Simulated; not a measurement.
Program: an electronic-structure code.

Input:

```yaml
crystal:
  periodic: [false, false, false]
  atoms:
    - { symbol: Al, position_ang: [-0.007907, -0.104471, 0.011668] }
    - { symbol: Cl, position_ang: [0.047002, -0.582217, 2.000655] }
    - { symbol: "N", position_ang: [1.530502, 0.060173, -0.829679] }
    - { symbol: H, position_ang: [2.454918, -0.003857, -0.552335] }
    - { symbol: H, position_ang: [1.600074, -0.085881, -1.885222] }
    - { symbol: F, position_ang: [-1.163354, 0.801619, -0.837412] }
magnetization:
  spin_polarized: true
  initial_magnetization: 1
basis:
  gaussian: { orbitals: def2-SVP }
hamiltonian:
  xc: r2scanh
md:
  timestep: 0.5
  n_steps: 25
  ensemble: nvt_langevin
  temperature: 300.0
  initial_velocities: maxwell_boltzmann
  seed: 434335
  friction: 0.001
```

Run as:

```bash
$ dft run input.yaml --threads 1 --pin off --max-ram 2048MiB --backend cpu --events-out ev --progress --plain --runs-dir out
```

Task: What happens when this is run?

Result: The program refused the input.

```
Error: a molecule whose nuclei and cores have a total charge of 48 cannot have a net charge of 0 together with 1 unpaired electrons
```

The r2SCANh/def2-SVP dynamics run behind this (6 atoms in its input) lasted 0.03 s of wall time on one thread of Arm Neoverse V1. The host was shared, and the program was a development build.
